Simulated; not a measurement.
Ionisation ladder of seaborgium, from Sg I to Sg XV. Each ion is in the ground configuration listed by NIST, and IE = E(next ion) - E(this ion). Calculated with a radial shooting solver on a logarithmic mesh with Libxc functionals: Dirac Kohn-Sham, relativistic LDA (MacDonald-Vosko exchange, VWN5 correlation), spin-unpolarised, spherical densities, finite nucleus; open shells fill j = l - 1/2 first; Fermi nuclear charge, rms radius 5.97 fm (estimated from 0.836 A^(1/3) + 0.57 fm).

| species | configuration | E (hartree) | IE, Delta-SCF (eV) | -e(HOMO) (eV) | HOMO | IE, NIST (eV) | kind | error (eV) |
|---|---|---|---|---|---|---|---|---|
| Sg I | [Rn] 5f14 6d4 7s2 | -40608.3719 | 8.360 | 4.257 | 6d3/2 | 7.8 | semi-emp. | +0.560 |
| Sg II | [Rn] 5f14 6d3 7s2 | -40608.0647 | 17.890 | 12.731 | 6d3/2 | 17.1 | semi-emp. | +0.790 |
| Sg III | [Rn] 5f14 6d3 7s1 | -40607.4073 | 25.721 | 21.133 | 6d3/2 | 25.8 | semi-emp. | -0.079 |
| Sg IV | [Rn] 5f14 6d3 | -40606.4620 | 35.756 | 30.161 | 6d3/2 | 35.5 | semi-emp. | +0.256 |
| Sg V | [Rn] 5f14 6d2 | -40605.1481 | 47.473 | 41.489 | 6d3/2 | 47.2 | semi-emp. | +0.273 |
| Sg VI | [Rn] 5f14 6d1 | -40603.4034 | 59.879 | 53.572 | 6d3/2 | 59.3 | semi-emp. | +0.579 |
| Sg VII | [Rn] 5f14 | -40601.2029 | 107.86 | 97.101 | 5f7/2 | 109 | theory | -1.1 |
| Sg VIII | [Rn] 5f13 | -40597.2392 | 130.02 | 118.78 | 5f7/2 | 122 | theory | +8.0 |
| Sg IX | [Rn] 5f12 | -40592.4609 | 153.10 | 137.79 | 6p3/2 | 152 | theory | +1.1 |
| Sg X | [Rn] 5f11 | -40586.8345 | 177.04 | 156.79 | 6p3/2 | 170 | theory | +7.0 |
| Sg XI | [Rn] 5f10 | -40580.3285 | 201.78 | 176.37 | 6p3/2 | 200 | theory | +1.8 |
| Sg XII | [Rn] 5f9 | -40572.9134 | 227.28 | 196.52 | 6p3/2 | 224 | theory | +3.3 |
| Sg XIII | [Rn] 5f8 | -40564.5610 | 253.52 | 217.19 | 6p3/2 | 251 | theory | +2.5 |
| Sg XIV | [Rn] 5f7 | -40555.2445 | 280.45 | 238.39 | 6p3/2 | 285 | theory | -4.5 |
| Sg XV | [Rn] 5f6 | -40544.9381 | 313.22 | 260.07 | 6p3/2 | 306 | theory | +7.2 |

Reference values: NIST Atomic Spectra Database (exp. = measured, semi-emp. = semi-empirical, theory = theoretical value adopted there). The ionisation energy per charge of the ion left behind rises most, in proportion, at Sg VII ([Rn] 5f14), from 9.980 to 15.408 eV. Against the entries that are not theoretical the mean signed error is +2.3 % and the largest +7.2 %. Spin polarisation and multiplet splitting are left out, so open shells lie too high by an amount that depends on their filling.

Beside tabulated values, note that spin-unpolarised runs miss the spin-polarisation part of the exchange energy of open shells.

Time and hardware: 16 timed runs behind this took 0.19 to 0.24 s of wall time each (median 0.21 s), on one thread (processor not recorded).
